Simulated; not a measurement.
Born–Oppenheimer molecular dynamics of BFHInO (5 atoms, charge 0, multiplicity 1). It goes on from the last frame of an earlier run, with new velocities.

Computed with an electronic-structure code, RKS PBE-D4/def2-SVP.

* ensemble: NVE (velocity Verlet)
* time step: 4 fs
* steps asked: 40
* starting velocities drawn for: 300 K
* seed: 532416

First frame:

```xyz
5
Properties=species:S:1:pos:R:3
F -1.695 0.025 -0.660
In 0.404 -2.081 0.986
B -0.507 0.671 -0.288
O 0.523 -0.091 0.139
H -0.398 1.912 -0.407
```

Problem. What does the run give?

Solution. All steps were run.

* steps done: 40
* time covered: 160 fs
* mean temperature over the second half: 41784 K
* spread of the potential energy over the second half: 245.3 meV per atom
* mean potential energy of the second half above the start: 1230.6 meV per atom

The conserved energy changed by up to 4900 meV per atom, so the integration failed: the time step of 4 fs is too long for the fastest motions that this run met, and the later frames carry no physical meaning.

Problem. What happens to the structure?

Solution. Parted: B3–H5 1.25 → 44.04 Å. It ends as BFInO + H. Pairs count as bonded within 1.25 times the sum of covalent radii (0.12 Å more for H–H). The details hang on the random start.

Problem. How do temperature and energy run in time?

Solution. 
```tsv
time (fs)	T (K)	potential energy less start (eV)	conserved less start (meV/atom)
0.0	300	0.000	0.00
12.0	248	0.223	40.49
24.0	7627	2.757	1119.68
36.0	844	5.222	1086.62
48.0	195	5.479	1087.55
60.0	510	5.331	1082.51
72.0	1771	4.858	1085.60
84.0	4700	3.320	1005.25
96.0	47575	5.596	4785.70
108.0	43492	7.308	4811.49
120.0	47190	5.638	4764.16
132.0	47393	5.570	4766.40
144.0	43481	7.290	4807.03
156.0	46959	5.705	4759.67
```

The run took 73 s on 2 threads of Arm Neoverse N1 (shared host), peak memory 0.13 GiB.
